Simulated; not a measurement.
Reactions of CH$_{7}$BO$_{3}$Si (`C[SiH2]OB(O)O`).

Computed with an electronic-structure code on PBE0-D4/def2-TZVP structures; ΔE is electronic, products minus reactants. CBS: MP2 limit from def2 TZ/QZ plus the TZ coupled-cluster correction, frozen cores. This one scheme is used for every species. Functionals use def2-TZVPP. For Ge, Mg outer-core shells are correlated without core-valence functions, which leaves a few kJ/mol of doubt a bond. Scalar relativity is left out up to krypton. Each species was taken in one conformer, which may not be the lowest.

| reaction | HF/CBS(def2) (kcal/mol) | B2PLYP (kcal/mol) | CCSD(T)/CBS(def2) (kcal/mol) |
| --- | --- | --- | --- |
| `C[SiH2]OB(O)O` + `[SiH3]S` → `C[SiH2]S[SiH3]` + `OB(O)O` | 11.9 | 8.2 | 6.9 |
| `C[SiH2]OB(O)O` + `N[SiH2]F` → `C[SiH2]N[SiH2]F` + `OB(O)O` | 11.7 | 10.0 | 9.3 |
| `C[SiH2]OB(O)O` + `[CH3][Mg][CH3]` → `C[CH2][Mg][CH3]` + `OB(O)O[SiH3]` | 16.4 | 17.6 | 17.9 |
| `C[SiH2]OB(O)O` → `OB(O)O` + `C[SiH]` | 79.5 | 78.4 | 79.5 |
| `C[SiH2]OB(O)O` + `CCS` → `CCSB(O)O` + `C[SiH2]O` | 22.5 | 17.1 | 16.3 |
| `C[SiH2]OB(O)O` + `[OH][GeH3]` → `OB(O)[O][GeH3]` + `C[SiH2]O` | -0.5 | -0.8 | -0.7 |
| `C[SiH2]OB(O)O` + NH₃ → `C[SiH2]N` + `OB(O)O` | 13.4 | 12.2 | 12.7 |
| `C[SiH2]OB(O)O` + `BNC` → `BNCC` + `OB(O)O[SiH3]` | 8.7 | 10.1 | 10.2 |
| `C[SiH2]OB(O)O` → `COB(O)O` + `[SiH2]` | 99.1 | 101.2 | 102.9 |

Largest T1 diagnostic: 0.014, for `[SiH2]`.

Wall times of runs on species here (3 to 13 atoms): PBE0-D4/def2-TZVPP single point (21 runs), 0.25 to 7.5 s each on 2 to 4 threads, plus one NVIDIA H100 GPU for 2 of the runs; PBE0-D4/def2-TZVP vibrational analysis (17 runs), 0.9 s to 2.9 min each on 2 to 4 threads. They ran on various AMD EPYC, Arm Neoverse and Intel Xeon processors (where recorded). Some hosts and some GPUs were shared with other jobs. The program was a development build.
